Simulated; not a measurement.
Molecule: CoF2, charge -1, multiplicity 3. The spin state was set by rule; other spins were not relaxed. SMILES: [F][Co-][F]

Atoms: Co1, F2, F3. Bonds: Co1-F2, Co1-F3.

Optimised bond lengths (Å) and angles (degrees) at several levels: HF/def2-TZVP with the program; r2SCAN/def2-TZVP with the program; wB97X-V/def2-TZVP with the program. All runs are unrestricted and started from a linear geometry. The HF solution is heavily spin-contaminated (<S²> = 2.79, against 2 for a pure triplet; r2SCAN 2.04, wB97X-V 2.05), so its bond length is not that of a pure triplet.

```csv
coordinate,HF/def2-TZVP,r2SCAN/def2-TZVP,wB97X-V/def2-TZVP
Co1-F2,1.848,1.785,1.803
F2-Co1-F3,180.0,180.0,180.0
```
